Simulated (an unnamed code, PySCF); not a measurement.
C4H7FO, SMILES OC[C@H]1C[C@@H]1F.

Coordinates come from a PBE-D3(BJ)/def2-SVP optimisation. The values are those of a single conformer.

Vertical ionisation energy (IE) and electron affinity (EA) in eV. Rows of orbital energies are one-electron estimates. Where ΔSCF, EOM or ADC give a negative EA the extra electron is unbound and the value depends on the basis.

| level | IE | EA |
|---|---|---|
| −ε(HOMO), −ε(LUMO), HF/def2-TZVP (PySCF) | 11.50 | -3.54 |
| −ε(HOMO), −ε(LUMO), PBE/def2-TZVP (PySCF) | 6.30 | 0.00 |
| ΔSCF, PBE0/def2-SVPD (unnamed code), final states of multiplicity 2 and 2 | … | … |
| ΔSCF, PBE/def2-SVPD (unnamed code), final states of multiplicity 2 and 2 | 9.55 | -1.47 |

Problem. Some entries are withheld; supply them. (An estimate is asked for; the answer gives what the named calculation found.)

Solution. 
- ΔSCF, PBE0/def2-SVPD (unnamed code), final states of multiplicity 2 and 2, IE: 10.10
- ΔSCF, PBE0/def2-SVPD (unnamed code), final states of multiplicity 2 and 2, EA: -1.65

Problem. What vertical singlet–triplet gap does ΔSCF give with PBE0/def2-SVPD (unnamed code) and with PBE/def2-SVPD (unnamed code)? (An estimate is asked for; the answer gives what the named calculation found.)

Solution. 6.77 and 6.29 eV (triplet above singlet where positive).
